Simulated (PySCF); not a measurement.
Geometries of 2 isomers of C3H6SiTe, from PBE0-D3(BJ)/def2-SVP geometry optimisation, gas phase, def2 core potentials past Kr (PySCF 2.14.0). One conformer each, no zero-point energy, no frequencies.

Question: Which isomer lies lower at this level?
A.
```xyz
11
angstrom
C      1.548    1.936    0.141
C      1.113    0.814    0.327
Si     0.451   -0.880    0.594
C     -1.022   -1.172   -0.533
Te    -2.651    0.210   -0.182
H      1.929    2.928   -0.023
H      0.046   -1.028    2.021
H      1.541   -1.856    0.282
H     -0.741   -1.132   -1.595
H     -1.446   -2.169   -0.330
H     -1.646    1.537   -0.207
```
B.
```xyz
11
angstrom
C     -0.246    0.276    2.612
C      0.490    0.316    1.643
Si     1.551    0.352    0.148
Te     0.733   -1.316   -1.512
C     -1.271   -0.495   -1.479
H     -0.885    0.242    3.477
H      2.952   -0.017    0.502
H      1.514    1.740   -0.402
H     -1.892   -1.147   -2.105
H     -1.265    0.523   -1.888
H     -1.641   -0.499   -0.446
```

Answer: B. That is `C#C[SiH2][Te]C`, 13.8 kcal/mol below the other.

```json
{"SMILES": "C#C[SiH2][Te]C", "atoms numbered as above": "[CH:1]#[C:2][SiH2:3][Te:4][CH3:5]", "E (Eh)": "-674.95819", "relative (kcal/mol)": "0.0", "relative (kJ/mol)": "0.0", "dipole (D)": "1.44"}
{"SMILES": "C#C[SiH2]C[TeH]", "atoms numbered as above": "[CH:1]#[C:2][SiH2:3][CH2:4][TeH:5]", "E (Eh)": "-674.93627", "relative (kcal/mol)": "13.8", "relative (kJ/mol)": "57.6", "dipole (D)": "0.71"}
```

Cost: of two timed runs behind this (PBE0-D3(BJ)/def2-SVP geometry optimisation; inputs of 11 atoms), the shorter took 40 s of wall time and the longer 41 s, on one thread of Arm Neoverse V1 or Arm Neoverse V2. The hosts were shared with other jobs.
